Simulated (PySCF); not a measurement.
Isomers of C2H8OSi. All species are isolated molecules in the gas phase. One relaxed conformer stands for each flexible species; it need not be the lowest. Strings in code marks are SMILES.

Method: PySCF with PBE-D3(BJ)/def2-TZVP // r2SCAN-D4/def2-TZVP. Excitations are Tamm–Dancoff values on a coarser integration grid. The basis has no diffuse functions, so Rydberg states are missing or too high.

| species | S1 oscillator strength | T1 excitation (TDA) (eV) | S1 excitation (TDA) (eV) | HOMO (eV) | LUMO (eV) |
|---|---|---|---|---|---|
| `C[C@@H](O)[SiH3]` (Si–C–O–H torsion 178°) | 0.007 | [?] | 6.19 | [?] | -0.24 |
| `[SiH2](CO)C` (C–Si–C–O torsion 173°, Si–C–O–H torsion -54°) | 0.002 | 5.37 | 5.70 | -5.89 | [?] |
| `OCC[SiH3]` (H–O–C–C torsion -62°, O–C–C–Si torsion -49°) | 0.013 | [?] | [?] | -6.41 | -0.24 |
| `C[SiH](C)O` (C–Si–O–H torsion 68°) | 0.013 | 6.45 | 6.74 | -6.72 | -0.09 |

Question: What belongs in the gaps?

Answer: 
- `C[C@@H](O)[SiH3]` (Si–C–O–H torsion 178°), T1 excitation (TDA) (eV): 5.97
- `C[C@@H](O)[SiH3]` (Si–C–O–H torsion 178°), HOMO (eV): -6.36
- `[SiH2](CO)C` (C–Si–C–O torsion 173°, Si–C–O–H torsion -54°), LUMO (eV): -0.34
- `OCC[SiH3]` (H–O–C–C torsion -62°, O–C–C–Si torsion -49°), T1 excitation (TDA) (eV): 6.04
- `OCC[SiH3]` (H–O–C–C torsion -62°, O–C–C–Si torsion -49°), S1 excitation (TDA) (eV): 6.28
